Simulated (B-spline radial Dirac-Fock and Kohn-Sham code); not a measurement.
# Bk⁵⁺: non-radiative channels of the 3s vacancy

System: Bk⁵⁺, 1s2 2s2 2p6 3s2 3p6 3d10 4s2 4p6 4d10 4f14 5s2 5p6 5d10 5f6 6s2 6p6.

Level of theory: a relativistic independent-particle model: LDA orbitals of the hole state, radiative multipoles to third order, Auger rates from the Coulomb interaction with a continuum orbital, Dirac-Fock energies; a radial finite-basis atomic code. Kinetic energies are configuration averages from the vacuum level; the two-hole energies are estimated from single-hole states.

```
transition  kinetic energy (eV)  width (meV)  share (%)
   M1-M2O3                54.57          405        2.1
   M1-M2O4                173.2          234        1.2
   M1-M2O5                185.6          300        1.5
   M1-M3N3                188.7          690        3.5
   M1-M4N1                310.6          546        2.8
   M1-M5N1                536.6          736        3.7
   M1-M3N5                539.5          522        2.7
   M1-M3N6                927.3         4300       21.9
   M1-M3N7                943.8         5130       26.1
   M1-M5N3               1042.6          257        1.3
   M1-M3O1               1058.2          236        1.2
   M1-M3O2               1136.3          247        1.3
   M1-M5N4               1335.5          254        1.3
   M1-M5N5               1395.0          335        1.7
   M1-M5N6               1782.5          257        1.3
   M1-M5N7               1800.0          374        1.9
```

Coster-Kronig rates are the weakest part of this model and often come out 1.5 to 2.5 times too large. The listed channels hold 75 % of the non-radiative rate. Summed by principal shells, of 19.6 eV in all: MMN 75.0 %, MMO 13.9 %, MNN 6.7 %, MMP 2.1 %, MNO 2.0 %, MNP 0.2 %.

Values without a named source are computed, but for edge energies of neutral atoms, which are taken from tables.
